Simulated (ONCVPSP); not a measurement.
## PBE ONCV dataset for technetium, scalar-relativistic all-electron reference.

technetium, optimised norm-conserving Vanderbilt (ONCV), made with ONCVPSP 4.0.1 (PBE, scalar-relativistic). Core [Kr], reference 4d5 5s1.75 (charge +0.25). Waves: 5s: rc 2.05 bohr, ncon 4, nbas 8, qcut 2.8 1/bohr, 2 projectors, debl 1.9 Ha; p scattering state at 0.09 Ha: rc 2.10 bohr, ncon 3, nbas 6, qcut 4.5 1/bohr, 2 projectors, debl 2.7 Ha; 4d: rc 2.20 bohr, ncon 4, nbas 9, qcut 6.8 1/bohr, 2 projectors, debl 2 Ha. Local part: polynomial inside 1.80 bohr (lpopt 2, dvloc0 0 Ha). Core correction: Teter function, parameters optimised by the program.

All-electron outer shells of the reference configuration (PBE, scalar-relativistic, ld1.x):

```csv
shell,level (eV),outermost node (bohr),outermost maximum (bohr)
4p,-47.12,0.51,1.03
4d,-8.41,0.50,1.27
5s,-6.56,1.28,2.72
```

Does this generation succeed?

No. ONCVPSP 4.0.1 stopped with "optimize: ERROR ps0norm > uunorm, code will stop": the continuity conditions at rc already need more norm inside rc than the all-electron wave has, so norm conservation cannot be met. It happened in the s channel.

Time and hardware: the ONCVPSP run behind this lasted 0.39 s of wall time on one thread (processor not recorded).
